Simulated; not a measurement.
Consider the hydrogenolysis of the Al–S bond: `C[O][Al]([SH])[Br]` + H₂ → `C[O][AlH][Br]` + H₂S.

Calculated with an electronic-structure code (gas phase, PBE0-D4/def2-TZVP geometries, no zero-point term in ΔE). CCSD(T)/CBS adds triple-zeta CCSD(T) − MP2 to the extrapolated MP2 energy (def2 sets, frozen cores). This one scheme is used for every species. DFT in def2-TZVPP. For Br outer-core shells are correlated without core-valence functions, which leaves a few kJ/mol of doubt a bond. Scalar relativity is left out up to krypton. Each species was taken in one conformer, which may not be the lowest.

| level | ΔE (kJ/mol) | difference from CCSD(T)/CBS |
| --- | --- | --- |
| r2SCAN-D4 | 96.0 | 4.3 |
| B97M-V | 80.8 | -10.9 |
| r2SCANh-D4 | 95.2 | 3.5 |
| r2SCAN0-D4 | 93.9 | 2.2 |
| PBE | 85.7 | -6.0 |
| revPBE | 84.1 | -7.6 |
| BLYP | 77.6 | -14.1 |
| LC-ωPBE | 83.3 | -8.4 |
| SCS-MP2/def2-QZVPP | 91.0 | -0.7 |
| MP2/CBS(def2) | 101.0 | 9.3 |
| CCSD(T)/CBS | 91.7 | 0 |

(1) What do rigid-rotor, harmonic-oscillator terms from PBE0-D4/def2-TZVP frequencies (298.15 K, 1 bar) make of the CCSD(T)/CBS value? (An estimate is asked.)

Largest T1 diagnostic among the species: 0.010.

Answers

(1) The program gave: ΔZPE = +6.0 kJ/mol, ΔH = +94.0 kJ/mol, ΔS = 29 J/(mol·K), ΔG = +85.3 kJ/mol.

At CCSD(T), def2-SVP lies −13.6 kJ/mol from the extrapolated value and def2-TZVPP −3.8 kJ/mol. Leaving LDA and LC-ωPBE aside and taking each functional with its dispersion term where it has one, the values spread over 15.3 kJ/mol, from B97M-V to r2SCAN-D4. The D4 term adds +9.2 kJ/mol with B3LYP and +5.1 kJ/mol with PBE0; it sums over pairs of atoms, weighted by their polarisabilities, and B3LYP, whose exchange is more repulsive, gets the larger term.

B3LYP here is the variant with VWN-RPA as its local correlation; programs differ in this.

CCSD(T)/CBS has its own doubt, a few kJ/mol and more with outer-core shells, so smaller differences from it don't rank the levels.

Wall times of runs on species here (2 to 9 atoms): PBE0-D4/def2-TZVPP single point (4 runs), 0.05 to 3.2 s each on 2 to 4 threads; r2SCAN-D4/def2-TZVPP single point (4 runs), 0.2 to 4.7 s each on 2 to 4 threads; r2SCAN0-D4/def2-TZVPP single point (4 runs), 0.15 to 5.5 s each on 2 to 4 threads; B97M-V/def2-TZVPP single point (4 runs), 0.15 to 10 s each on 2 to 4 threads; MP2/def2-QZVPP single point (2 runs), 15 to 19 s each on 4 threads; PBE0-D4/def2-TZVP vibrational analysis (4 runs), 0.15 s to 2.3 min each on 2 to 4 threads. The processor was Arm Neoverse V2 (where recorded). Some hosts were shared, and the program was a development build.
